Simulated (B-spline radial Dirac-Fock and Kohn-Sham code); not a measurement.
## Radiative decay of the 2p1/2 hole in At³⁺

System: the At³⁺ ion in the configuration 1s2 2s2 2p6 3s2 3p6 3d10 4s2 4p6 4d10 4f14 5s2 5p6 5d10 6s2 6p2.

These are calculated numbers from a radial atomic solver; the model is independent-particle rates on relativistic LDA orbitals of the hole state (multipoles up to L = 3, Coulomb Auger matrix elements, transition energies from Dirac-Fock).

```csv
line,multipole,energy (eV),rate (s⁻¹),share (%)
Lη (L2-M1),E1,12457.4,8.96e+13,2.08
L2-M3,E2,13361.1,3.96e+12,0.0918
Lβ1 (L2-M4),E1,13873.8,3.37e+15,78.1
Lγ5 (L2-N1),E1,15731.6,2.37e+13,0.550
L2-N3,E2,16018.9,1.13e+12,0.0262
Lγ1 (L2-N4),E1,16245.9,7.05e+14,16.4
L2-N6,E2,16571.5,3.46e+12,0.0802
L2-O1,E1,16578.6,5.54e+12,0.128
Lγ6 (L2-O4),E1,16737.3,1.10e+14,2.54
L2-P1,E1,16765.8,1.03e+12,0.0238
```

The listed lines hold 100.0 % of the radiative rate. The radiative width is 2.84 eV in the length form and 2.90 eV in the velocity form; the two differ because the transition energies are not eigenvalue differences of the potential that gave the orbitals.
